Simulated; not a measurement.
Gas-phase electronic energies from the program, PBE0-D4/def2-TZVP geometries. CBS: MP2 limit from def2 TZ/QZ plus the TZ coupled-cluster correction, frozen cores. This one scheme is used for every species. DFT in def2-TZVPP. One conformer a species, not always the lowest.

Consider the redistribution: `N[SiH](F)F` + `CBO[SiH](N)F` → `N[Si@@H](F)O[Si@@H](N)F` + `CBF`.

```
             level  ΔE (kJ/mol)  difference from CCSD(T)/CBS
         r2SCAN-D4         11.7                         -1.4
           ωB97X-V         10.6                         -2.5
           ωB97M-V         11.3                         -1.8
            B2PLYP         12.5                         -0.6
               PBE         14.3                          1.2
            r2SCAN         12.3                         -0.8
SCS-MP2/def2-TZVPP         12.4                         -0.7
     HF/def2-QZVPP          7.9                         -5.2
      HF/CBS(def2)          8.0                         -5.1
    CCSD/CBS(def2)         12.5                         -0.6
       CCSD(T)/CBS         13.1                            0
```

Largest T1 diagnostic among the species: 0.012.

In def2-TZVPP, CCSD(T) changes the Hartree–Fock value by +4.8 kJ/mol (the triples alone add +0.7 kJ/mol) and MP2 changes it by +5.8 kJ/mol.

CCSD(T)/CBS has its own doubt, a few kJ/mol and more with outer-core shells, so smaller differences from it don't rank the levels.

Wall times of runs on species here (7 to 13 atoms): PBE0-D4/def2-TZVPP single point (4 runs), 1.7 to 19 s each on 2 threads, plus one NVIDIA H100 GPU for one of the runs; PBE0-D4/def2-TZVP vibrational analysis (2 runs), 48 to 71 s each on 2 threads. The processor was AMD EPYC 7R13 (where recorded). Some hosts and some GPUs were shared, so the times are rough. The program was a development build.
